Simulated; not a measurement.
A set of 12 reactions (group exchange), with CCSD(T)/CBS values in kJ/mol:

```
                                                             reaction      ΔE
         `F[BH][GaH][F]` + `COC(C)=O` → `[CH3][GaH][F]` + `CC(=O)OBF`  -226.4
            `FC[SiH2][NH][AlH2]` + `CF` → `F[SiH2][NH][AlH2]` + `CCF`  -219.1
    `NC[SiH](Cl)Cl` + `C[SiH](O)O` → `O[SiH](O)C[SiH](Cl)Cl` + CH₃NH₂   -26.9
                 `F[SiH2][SnH3]` + `C=C` → `C=[CH][SnH3]` + `F[SiH3]`    34.1
            `F[Si](F)([SiH3])Br` + `BC` → `B[Si](F)(F)[SiH3]` + `CBr`   197.4
                 `B[SiH](F)[SeH]` + `FBF` → `FB(F)[SeH]` + `B[SiH2]F`    36.4
     `CC(C)CB(Cl)Cl` + `F[SiH](F)F` → `F[Si](F)(F)B(Cl)Cl` + `CC(C)C`    37.8
                        `C[S][ZnH]` + `BSC=C` → `B[S][ZnH]` + `C=CSC`    -9.8
`[CH3][AlH][CH2]CCl` + `[SnH4]` → `Cl[CH2][SnH3]` + `[CH3][AlH][CH3]`   -18.1
                        `C[S][ZnH]` + `C#CC` → `[CH3][ZnH]` + `C#CSC`   110.0
                                  `BB(N)O` + `C#N` → `N#CB(N)O` + BH₃   -82.6
            `F[B](F)[SnH3]` + `C=C(C)C` → `C[B](F)[SnH3]` + `C=C(C)F`   177.9
```

Calculated with an electronic-structure code (gas phase, PBE0-D4/def2-TZVP geometries, no zero-point term in ΔE). CBS: MP2 limit from def2 TZ/QZ plus the TZ coupled-cluster correction, frozen cores. This one scheme is used for every species. Functionals use def2-TZVPP. B3LYP here is the variant with VWN-RPA as its local correlation; programs differ in this. def2 core potentials past Kr. For Br, Ga, Se, Sn outer-core shells are correlated without core-valence functions, which leaves a few kJ/mol of doubt a bond. Scalar relativity is left out up to krypton. One conformer a species, not always the lowest. Close contacts that the SMILES don't draw, and that count in the energies: Al···F 2.01 Å in `FC[SiH2][NH][AlH2]`; Se···B 2.25 Å in `B[SiH](F)[SeH]`.

Problem. Give the mean, mean absolute and largest difference (level minus CCSD(T)/CBS, kJ/mol) for: r2SCAN-D4, ωB97M-V, B2PLYP, r2SCAN, B3LYP, HF/def2-TZVPP, MP2/def2-TZVPP, CCSD/def2-TZVPP, CCSD(T)/def2-TZVPP, HF/def2-QZVPP, MP2/def2-QZVPP, SCS-MP2/def2-QZVPP, HF/CBS(def2), MP2/CBS(def2). (Best estimate.)

Solution. The program gave:
| level | mean | mean absolute | largest |
| --- | --- | --- | --- |
| r2SCAN-D4 | 1.1 | 6.0 | -11.3 |
| ωB97M-V | 1.1 | 3.6 | 6.9 |
| B2PLYP | -1.3 | 3.6 | -5.9 |
| r2SCAN | 1.0 | 5.9 | -11.6 |
| B3LYP | -1.2 | 7.0 | -12.7 |
| HF/def2-TZVPP | -4.0 | 11.1 | -55.9 |
| MP2/def2-TZVPP | -1.5 | 7.2 | -10.6 |
| CCSD/def2-TZVPP | -1.6 | 3.1 | -11.5 |
| CCSD(T)/def2-TZVPP | -1.1 | 2.7 | -6.4 |
| HF/def2-QZVPP | -4.0 | 11.2 | -56.2 |
| MP2/def2-QZVPP | -0.8 | 7.0 | -10.4 |
| SCS-MP2/def2-QZVPP | -1.9 | 3.8 | -8.1 |
| HF/CBS(def2) | -4.0 | 11.3 | -56.2 |
| MP2/CBS(def2) | -0.4 | 6.9 | 12.8 |

The largest T1 diagnostic in the set is 0.017, for `B[S][ZnH]` (customary mark 0.02).

CCSD(T)/CBS is a level of theory with its own doubt, and the functionals carry their triple-zeta basis error, so these figures describe this set and don't rank the functionals.

Wall-clock times of runs on species here (3 to 16 atoms): PBE0-D4/def2-TZVPP single point (47 runs), 0.3 to 13 s each on 2 to 4 threads, plus one NVIDIA H100 GPU for 2 of the runs; B97M-V/def2-TZVPP single point (41 runs), 0.85 to 11 s each on 2 to 4 threads, plus one NVIDIA H100 GPU for one of the runs; CCSD(T)/def2-QZVPP single point (9 runs), 3.6 to 46 s each on 2 threads, plus one NVIDIA H100 GPU for 4 of the runs; MP2/def2-QZVPP single point (34 runs), 4.9 to 33 s each on 2 to 4 threads, plus one NVIDIA H100 GPU for 2 of the runs; PBE0-D4/def2-TZVP relaxation (47 runs), 1.3 to 97 s each on 2 to 4 threads, plus one NVIDIA H100 GPU for 2 of the runs; PBE0-D4/def2-TZVP vibrational analysis (41 runs), 3.5 s to 3.4 min each on 2 to 4 threads, plus one NVIDIA H100 GPU for one of the runs. They ran on various AMD EPYC, Arm Neoverse and Intel Xeon processors (where recorded). Some hosts and some GPUs were shared with other jobs. The program was a development build.
